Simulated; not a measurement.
Reactions of C2H8N2Si, SMILES `C[SiH2]C(=N)N`.

Isolated molecules relaxed with PBE0-D4/def2-TZVP; ΔE leaves out vibrations. CCSD(T)/CBS adds triple-zeta CCSD(T) − MP2 to the extrapolated MP2 energy (def2 sets, frozen cores). This one scheme is used for every species. Elements past krypton have def2 core potentials. For Se, Te outer-core shells are correlated without core-valence functions, which leaves a few kJ/mol of doubt a bond. Scalar relativity is left out up to krypton. One conformer a species, not always the lowest.

(1) Order these by ΔE at CCSD(T)/CBS, lowest first. (An estimate is asked.)
A. `C[SiH2]C(=N)N` + `[F][AlH2]` → `N=[C](N)[AlH][F]` + `C[SiH3]`
B. `C[SiH2]C(=N)N` + `CB(Cl)[SeH]` → `N=C(N)[SiH2]Cl` + `CB(C)[SeH]`
C. `C[SiH2]C(=N)N` + `CC[TeH]` → `C[SiH2][TeH]` + `CCC(=N)N`
D. `C[SiH2]C(=N)N` + `B[TeH]` → `B[Te]C` + `N=C(N)[SiH3]`
E. `C[SiH2]C(=N)N` + `CC[BH][AlH2]` → `CC[BH][AlH][CH3]` + `N=C(N)[SiH3]`

Largest T1 diagnostic: 0.015, for `B[TeH]`.

Answers

(1) C (-91.6 kJ/mol), B (-19.7 kJ/mol), A (-8.5 kJ/mol), E (+12.1 kJ/mol), D (+34.3 kJ/mol).

Wall times of runs on species here (4 to 15 atoms): PBE0-D4/def2-TZVP relaxation (15 runs), 1.4 s to 2.3 min each; PBE0-D4/def2-TZVP vibrational analysis (11 runs), 3 s to 4.4 min each. They ran on 2 to 4 threads of various AMD EPYC, Arm Neoverse and Intel Xeon processors (where recorded). Some hosts were shared with other jobs. The program was a development build.
